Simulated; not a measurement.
## A basis-limit estimate, worked out

An elementary step of CH$_{6}$O$_{3}$Si, closed shell (CH₆O₃Si ([CH3][Si]([OH])([OH])[OH]) → SiH₂O₃ ([O][Si]([OH])[OH]) + CH₄; Si–C, O–H broken or loosened, C–H formed or tightened). “Start” and “end” are the PBE0-D4/def2-TZVP structures reached by relaxing down either side of its saddle point, with the molecules still in contact.

Computed with an electronic-structure code (basis: def2-TZVPP and def2-QZVPP); correlated methods freeze the cores.

Energies in eV:

| quantity | end | start |
| --- | --- | --- |
| Hartree–Fock, triple zeta (X = 3) | -15105.95801 | -15107.91193 |
| Hartree–Fock, quadruple zeta (X = 4) | -15106.57863 | -15108.52965 |
| MP2 correlation, X = 3 | -27.93727 | -27.69716 |
| MP2 correlation, X = 4 | -30.11742 | -29.90087 |
| CCSD(T) correlation, X = 3 | -29.56956 | -29.37552 |

(1) Work out the step energy at the basis limit: extrapolate Hartree–Fock as E(X) = E∞ + A exp(−7.88 √X) and the MP2 correlation as E(X) = E∞ + B X^−2.97 (the exponents that Neese and Valeev fitted for def2-TZVPP and QZVPP), then add CCSD(T) − MP2 in triple zeta.

No T1 diagnostic of these runs exceeds 0.015.

Results:

(1) Each step is linear, so take the differences first (end − start): Hartree–Fock 1.95392 (X = 3) and 1.95102 (X = 4); MP2 correlation -0.24011 and -0.21655; CCSD(T) correlation -0.19404.
Two points give E∞ = E(4) + w [E(4) − E(3)], with w = 1/(exp(7.88 (2 − √3)) − 1) = 0.1377 for Hartree–Fock and w = 1/((4/3)^2.97 − 1) = 0.7407 for the correlation.
Hartree–Fock: 1.95102 + 0.1377 × (-0.00290) = 1.9506 eV.
MP2 correlation: -0.21655 + 0.7407 × 0.02356 = -0.1991 eV.
CCSD(T) − MP2: -0.19404 − (-0.24011) = 0.0461 eV.
Sum: 1.9506 + (-0.1991) + 0.0461 = 1.7976 eV, or 41.45 kcal/mol. Plain CCSD(T) in triple zeta gives 1.7599 eV, so the larger basis shifts the result by 0.0377 eV.

Labels in which every atom is bracketed show which atoms are joined, not bond orders.

For scale, one of the runs: CCSD(T)/def2-TZVPP, 250 basis functions, launched by `dft run in.yaml --threads 8 --pin off --events-out ev --progress --plain --max-ram 19148MiB`. Time: 26 s of wall clock on 8 CPU threads of an Intel Xeon 6975P-C; the host was shared. Peak host memory: 6.2 GiB.
